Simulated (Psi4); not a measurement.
Cl₃Y, charge -1, doublet, geometry from GFN2-xTB of the parent state (such geometries of metal compounds can be far from the true shape) (a state made from the parent by changing its charge; the spin is typed, not shown lowest) (core potentials on Y) (a gas-phase anion, which may not be bound at this level).

The Psi4 input:
```
memory 2 GB

molecule {
-1 2
Y     0.23273299    0.60598762    0.37640734
Cl    1.71306890   -0.82911873   -0.86829729
Cl   -0.87640660   -1.25795858    1.42317771
Cl   -1.37057916    0.69687040   -1.41840315
}

set {
  basis def2-svp
  reference uks
}

energy('tpss')
print_variables()
```

Q: What number of basis functions does TPSS/def2-SVP run with Psi4 give?

A: 85

Q: Estimate the total energy that TPSS/def2-SVP returns for this input.

A: -1418.8434 Eh

Q: Predict the <S^2> from TPSS/def2-SVP.

A: 0.750

Q: Give the nuclear repulsion energy at the level TPSS/def2-SVP.

A: 254.9421 Eh

A gas-phase anion may not be bound at this level; its values then depend on the basis.

These values belong to the state on which the SCF converged, which isn't shown to be the lowest.
